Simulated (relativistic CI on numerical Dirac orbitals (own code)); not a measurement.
**Slater and spin-orbit integrals, Fm LXXXIII**

Calculated at this level of theory: Dirac-Coulomb-Breit CI, KLI orbitals optimised for each configuration, model QED, unscaled Slater integrals (own radial code, finite nucleus).

Slater integrals F^k, G^k are unscaled and averaged over j, outside the closed core [Ne]; ζ comes from projecting the Hamiltonian with its Breit term on Σ l·s of the shell.

- 3s²3p⁵3d: ζ(3p) = 8.4051e+06, F^2(3p,3d) = 774830, G^1(3p,3d) = 813610, G^3(3p,3d) = 544520, ζ(3d) = 1.0137e+06 cm⁻¹; <r>(3p) = 0.1254, <r^2>(3p) = 0.01839, <r>(3d) = 0.1141, <r^2>(3d) = 0.01504 (bohr units).
- 3s3p⁶3d: G^2(3s,3d) = 669960, ζ(3d) = 1.0173e+06 cm⁻¹; <r>(3s) = 0.1229, <r^2>(3s) = 0.01741, <r>(3d) = 0.1141, <r^2>(3d) = 0.01505 (bohr units).
- 3s²3p⁵4s: ζ(3p) = 8.454e+06, G^1(3p,4s) = 112520 cm⁻¹; <r>(3p) = 0.125, <r^2>(3p) = 0.01829, <r>(4s) = 0.2337, <r^2>(4s) = 0.06187 (bohr units).

Averages of the first 10 configurations, taken without configuration mixing, which lowers the lowest level and can move excited configurations by several eV; other configurations of the list can lie among them:

| Configuration | Parity | States | Average energy above the lowest level (eV) |
| --- | --- | --- | --- |
| 3s²3p⁶ | even | 1 | 0.8 |
| 3s²3p⁵3d | odd | 60 | 1089.1 |
| 3s3p⁶3d | even | 20 | 2489.6 |
| 3s²3p⁵4s | odd | 12 | 5173.5 |
| 3s²3p⁵4p | even | 36 | 5719.2 |
| 3s²3p⁵4d | odd | 60 | 6165.8 |
| 3s²3p⁵4f | even | 84 | 6382.5 |
| 3s3p⁶4s | even | 4 | 6580.4 |
| 3p⁶3d² | even | 45 | 4995.7 |
| 3p⁵3d³ | odd | 720 | 6079.4 |

The run behind this took 1.2 s on one thread of Intel Xeon 6975P-C (Granite Rapids). The host was shared with other jobs.
